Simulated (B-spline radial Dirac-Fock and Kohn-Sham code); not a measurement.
## Run log: Db

ΔSCF core binding energies without Breit or QED terms, calculated with a radial B-spline solver. Keys: rel is the Hamiltonian (dirac, or spin-free x2c and nr, where L3 and M5 stand for the whole 2p and 3d shells), method is hf or an exchange,correlation pair (spin-unpolarised, also for the hole states), nuc the nuclear model, radius_factor scales its radius, rmax is the box in bohr, h the logarithmic mesh step, order the B-spline order, points the quadrature points per cell, c_factor scales the speed of light, and damp, ndamp, maxit and tol steer the iteration. The run stops when the commutator error falls below 10·tol·max(1, Z/10), or the numerical noise floor, and the energy has settled to about 1e-8 Ha; the virial ratio is −V/T.

Input (task.json):

```json
{"items": [{"Z": 105, "q": 0, "cfg": [[1, 0, 2], [2, 0, 2], [2, 1, 6], [3, 0, 2], [3, 1, 6], [3, 2, 10], [4, 0, 2], [4, 1, 6], [4, 2, 10], [4, 3, 14], [5, 0, 2], [5, 1, 6], [5, 2, 10], [5, 3, 14], [6, 0, 2], [6, 1, 6], [6, 2, 3], [7, 0, 2]], "A": 268, "rrms": 5.9599, "do": "settings", "holes": ["K", "L3", "M5"],
  "settings": [{"rel": "dirac", "method": "hf", "nuc": "fermi", "radius_factor": 1.0, "rmax": 45.0, "h": 0.3, "order": 7, "points": 10, "c_factor": 1.0, "maxit": 60, "damp": 0.5, "ndamp": 3, "tol": 1e-08}]}]}
```

Command: `python xray2_run.py task.json out`

Ground-state iterations:

```
iter   energy (Ha)        error
   1   -39692.95981196  6.59e+00
   2   -39696.55133547  4.39e-01
   3   -39698.09175583  1.28e-01
   4   -39698.12480603  5.71e-02
   5   -39698.12752778  1.08e-02
   6   -39698.12780915  2.35e-03
   7   -39698.12784696  8.11e-04
   8   -39698.12785764  4.86e-05
   9   -39698.12785777  3.46e-05
  10   -39698.12785780  4.66e-06
  11   -39698.12785780  1.28e-06
  12   -39698.12785780  1.44e-07
```

The ground state converged in 12 iterations, with total energy -39698.12786 Ha, virial ratio 1.74837 and highest orbital energy -6.09 eV. ΔSCF binding energies: K (1s) 161916.1 eV, L3 (2p3/2) 23487.7 eV, M5 (3d5/2) 5169.0 eV.
